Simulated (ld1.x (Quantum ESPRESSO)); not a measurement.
# Plane-wave convergence, PAW potential for americium

* Element: americium (Am)
* Generator: ld1.x (Quantum ESPRESSO) 7.5
* Type: PAW
* Functional: BP86
* Relativity: scalar-relativistic
* Frozen core: [Xe] 4f14 5d10 5f6
* Valence charge: 11
* Reference configuration: 6s2 6p6 6d1 7s1.5 7p0 (charge +0.5)
* Partial waves: 6s (bound): rcut 2.20, rcutus 2.35 bohr; 7s (bound): rcut 2.20, rcutus 2.35 bohr; 6p (bound): rcut 2.20, rcutus 2.70 bohr; 7p (bound, empty): rcut 2.20, rcutus 2.70 bohr; 6d (bound): rcut 2.80, rcutus 3.60 bohr; 6d channel at 0.4 Ry: rcut 2.80, rcutus 3.60 bohr
* Local potential: all-electron potential smoothed inside 3.00 bohr (lloc = -1)
* Core correction: Bessel-smoothed model core inside 1.75 bohr
* Augmentation charge: GAUSS, radius 2.10 bohr

The pseudo-atom Hamiltonian at the reference potential is diagonalised in spherical Bessel functions j_l(qr) that vanish at 20 bohr, with q² up to the cutoff. All-electron valence levels (Ry): 6s -4.2038, 7s -0.5285, 6p -2.0933, 7p -0.2413, 6d -0.3689.

Problem. How do the lowest levels (Ry) of each channel move with the cutoff, and are there ghosts?

Solution.

```
cutoff (Ry)     s #1     s #2     s #3     p #1     p #2     p #3     d #1    f #1  Σ f·Δε (mRy)
          8  -4.1949  -0.4972  -0.0959  -2.0842  -0.2188  -0.0366  -0.3687  0.0114         120.0
         10  -4.2023  -0.5101  -0.0981  -2.0915  -0.2243  -0.0380  -0.3687  0.0114          42.2
         12  -4.2032  -0.5200  -0.0999  -2.0929  -0.2307  -0.0397  -0.3688  0.0114          16.7
         15  -4.2033  -0.5256  -0.1010  -2.0930  -0.2393  -0.0420  -0.3688  0.0114           7.3
         18  -4.2036  -0.5282  -0.1016  -2.0932  -0.2410  -0.0425  -0.3689  0.0114           1.5
         21  -4.2037  -0.5284  -0.1016  -2.0933  -0.2411  -0.0425  -0.3689  0.0114           0.6
         25  -4.2037  -0.5284  -0.1016  -2.0933  -0.2412  -0.0425  -0.3689  0.0114           0.5
         30  -4.2038  -0.5285  -0.1016  -2.0933  -0.2413  -0.0426  -0.3689  0.0114           0.3
        400  -4.2038  -0.5285  -0.1016  -2.0934  -0.2413  -0.0426  -0.3689  0.0114           0.0
```

Result: no extra level below or beside the all-electron valence levels (s, p, d, f tested); 10 mRy is reached at 15 Ry and 1 mRy at 21 Ry.

Its largest configuration-test error is -504 meV.

Run time: the calculation behind this needed 12 s on one thread (processor not recorded).
